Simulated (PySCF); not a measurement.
# Ionisation energy of Md⁶⁴⁺ by level of theory

Md⁶⁴⁺ [Kr] 4d1 (2D) → Md⁶⁵⁺ [Kr] (1S), as a difference of total energies. Calculation: PySCF 2.14, in an uncontracted even-tempered set (18 s from 10 bohr⁻², ratio 2.5; 14 p from 14 bohr⁻², ratio 2.5; 8 d from 14 bohr⁻², ratio 2.5; 4 f from 55 bohr⁻², ratio 2.7; 3 g from 82 bohr⁻², ratio 2.7); the spin-free X2C one-electron Hamiltonian (Gaussian nucleus). Correlated levels: outer shells: [Ar] 3d10 frozen; virtual orbitals above 40 to 60 times the deepest correlated orbital energy dropped. The calculations carry no spin-orbit coupling.

| method | ionisation energy (eV) |
| --- | --- |
| UHF | 4315.0 |
| MP2 (outer shells) | 4314.7 |
| SCS-MP2 (outer shells) | 4314.7 |
| CCSD (outer shells) | 4314.7 |
| CCSD(T) (outer shells) | 4314.7 |

Breit and QED terms and the two-electron picture change are absent.

The reference lies between the lowest fine-structure levels, while these numbers refer to the centres of the terms.

For comparison: 4371 ± 24 eV (theoretical estimate listed by NIST; NIST Atomic Spectra Database, ionization energies).
